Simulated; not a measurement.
The numbers below are computed, except where a source is named.
No V, 98 electrons, occupied as [Rn] 5f12 (the NIST ground configuration).

Code: a radial shooting solver on a logarithmic mesh with Libxc functionals. Model: scalar-relativistic Kohn-Sham, BLYP, spin-unpolarised, spherical densities, finite nucleus; Fermi nuclear charge, rms radius 5.9 fm (estimated from 0.836 A^(1/3) + 0.57 fm).

Energy parts (hartree):
| part | energy |
|---|---|
| total | -36539.6302 |
| kinetic | 45156.4924 |
| electron-nucleus | -94350.5257 |
| Hartree | 13225.5194 |
| exchange-correlation | -571.1162 |

Orbitals (lengths in bohr, moments of r in powers of bohr; r(max) is where P^2 peaks; r(90%) holds 90 % of the orbital's charge):
orbital  occ.  eigenvalue (hartree)    r(max)  r(90%)       <r^4>      <r>
1s          2             -5512.382  0.006633  0.0218   1.106e-07  0.01161
2s          2             -1075.497   0.04084  0.0765  0.00001431  0.04870
2p          6             -856.6056   0.03612  0.0770  0.00001473  0.04691
3s          2             -281.4528    0.1166   0.186   0.0005037   0.1261
3p          6             -222.0725    0.1221   0.199   0.0006586   0.1329
3d         10             -178.5721    0.1004   0.188   0.0005176   0.1216
4s          2             -77.06291    0.2584   0.386    0.009680   0.2703
4p          6             -57.75388    0.2815   0.426     0.01431   0.2959
4d         10             -41.17662    0.2839   0.450     0.01751   0.3056
4f         14             -24.62921    0.2420   0.451     0.01736   0.2945
5s          2             -19.21338    0.5234   0.767      0.1537   0.5451
5p          6             -12.97062    0.5880   0.880      0.2641   0.6202
5d         10              -7.22458    0.6534    1.03      0.4964   0.7128
5f         12              -1.97505    0.7751    1.52       2.444   0.9745
6s          2              -4.05232     1.085    1.67       3.411    1.178
6p          6              -2.55053     1.314    2.10       8.458    1.466
6d          0              -1.31456     1.787    3.06       36.64    2.083
7s          0              -1.30633     2.483    3.72       84.24    2.660

The highest occupied level is 5f at -53.744 eV. The density falls to 0.001 e/bohr^3 at r = 3.11 bohr. Summed over all electrons, <r^2> = 43.75 bohr^2, which gives a Langevin (diamagnetic) susceptibility term of -34.6 x 10^-6 cm^3/mol.

Timing: the calculation behind this needed 0.23 s on one thread (processor not recorded).
